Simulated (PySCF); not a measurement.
Level of theory: B3LYP-D3(BJ)/def2-TZVP // BP86-D3(BJ)/def2-SVP in PySCF. All species are isolated molecules in the gas phase. One relaxed conformer stands for a flexible species; it need not be the lowest. B3LYP has the VWN-RPA correlation part, as in Gaussian. 

Reference species: [W(OH)6] (neutral, multiplicity 1).

```json
{
 "HOMO": "-8.56 eV",
 "charge on the central atom (Mulliken)": "1.54 e"
}
```

Changed species: [W(CH3)6] (6 of 6 OH replaced by CH3; the reference has 0 of 6 OH replaced by CH3).

### Question
Give the shifts of the HOMO and charge on the central atom (Mulliken).

### Answer
the HOMO goes up by 1.72 eV, to -6.84 eV; the charge on the central atom (Mulliken) falls by 0.41 e, to 1.13 e.
